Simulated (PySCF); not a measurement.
PySCF input for B(H)2(F)(HOMe) (CH6BFO), SMILES BF.CO (of its parts, which are bonded in the computed structure), neutral, multiplicity 1, IEF-PCM-B3LYP/def2-SVP. Geometry: B3LYP-D3(BJ)/def2-SVP.

```python
import numpy as np
from pyscf import gto, scf, dft
from pyscf.solvent import pcm

mol = gto.M(
    atom='''
    B    -1.15121332   -0.01788059   -0.10661780
    H    -1.39966033   -0.43928191    1.01595836
    H    -1.76424655   -0.49746763   -1.04646460
    F    -0.88439665    1.32314088   -0.16904744
    C     1.40680237   -0.43213536    0.57763147
    O     0.39935133   -0.70059920   -0.40969840
    H     1.13552835   -0.88066336    1.54591078
    H     1.44314531    0.65842551    0.67773345
    H     2.37716968   -0.81000354    0.22563843
    H     0.28807499   -1.65226822   -0.55246219
    ''',
    basis='def2-SVP',
    charge=0,
    spin=0,
    max_memory=1600,
    verbose=3,
)
mf = dft.RKS(mol, xc='b3lyp').density_fit(auxbasis='def2-universal-jkfit')
mf.grids.level = 3
mf.conv_tol = 1e-9
mf.max_cycle = 100
mf.kernel()
res = {}
for name, eps in {'water': 78.355, 'dimethylsulfoxide': 46.826, 'cyclohexanone': 15.619}.items():
    s = mf.PCM()
    s.with_solvent.method, s.with_solvent.eps, s.with_solvent.lebedev_order = 'IEF-PCM', eps, 29
    s.kernel(mf.make_rdm1())
    res[name] = (s.e_tot, eps, s.dip_moment(), s.mo_energy, s.converged)
    print(f'{name}: electrostatic solvation free energy {(s.e_tot - mf.e_tot) * 627.509474:.3f} kcal/mol')
```

It prints:

```
converged SCF energy = -241.487338620598

WARN: PCM is an experimental feature. It is still in testing.
Features and APIs may be changed in the future.

converged SCF energy = -241.503168102238
Dipole moment(X, Y, Z, Debye):  4.46499, -3.75776,  0.68769
water: electrostatic solvation free energy -9.933 kcal/mol

WARN: PCM is an experimental feature. It is still in testing.
Features and APIs may be changed in the future.

converged SCF energy = -241.502956673088
Dipole moment(X, Y, Z, Debye):  4.45779, -3.74796,  0.68678
dimethylsulfoxide: electrostatic solvation free energy -9.800 kcal/mol

WARN: PCM is an experimental feature. It is still in testing.
Features and APIs may be changed in the future.

converged SCF energy = -241.501937232124
Dipole moment(X, Y, Z, Debye):  4.42267, -3.70130,  0.68240
cyclohexanone: electrostatic solvation free energy -9.161 kcal/mol
```

The calculation finished and met its thresholds.
